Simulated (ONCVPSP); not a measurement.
## Transferability test, ONCV potential for silicon

Si, optimised norm-conserving Vanderbilt (ONCV), made with ONCVPSP 4.0.1 (LDA (Perdew-Zunger), fully relativistic). Core [Ne], reference 3s2 3p2. Waves: 3s: rc 1.90 bohr, ncon 4, nbas 8, qcut 3.7 1/bohr, 2 projectors, debl 3.8 Ha; 3p: rc 1.50 bohr, ncon 4, nbas 9, qcut 5.1 1/bohr, 2 projectors, debl 3.4 Ha; d scattering state at 0.18 Ha: rc 1.85 bohr, ncon 4, nbas 9, qcut 5.6 1/bohr, 3 projectors, debl 1.2 Ha. Local part: polynomial inside 1.15 bohr (lpopt 5, dvloc0 0 Ha). Core correction: none.

Open shells are filled in proportion to 2j + 1.

Energies are relative to the spin-unpolarised reference configuration 3s2 3p2; without spin polarisation the order of configurations can differ from experiment.

```
valence configuration  charge  ΔE all-electron (eV)  error AE − PS (meV)
              3s2 3p1      +1                 7.829                 +3.4
              3s2 3p0      +2                23.943                  +34
              3s1 3p0      +3                58.088                 +215
              3s1 3p3       0                 6.806                 +2.7
```

Levels in the configuration 3s1 3p3:

| level | all-electron (eV) | pseudo (eV) |
| --- | --- | --- |
| 3s j=1/2 | -11.639 | -11.630 |
| 3p j=3/2 | -4.734 | -4.731 |
| 3p j=1/2 | -4.769 | -4.766 |

Note: no bound ghost flagged; GHOST(+) flagged for s at 135.0 eV.

The ONCVPSP run behind this took 5.1 s (wall time) on one thread (processor not recorded).
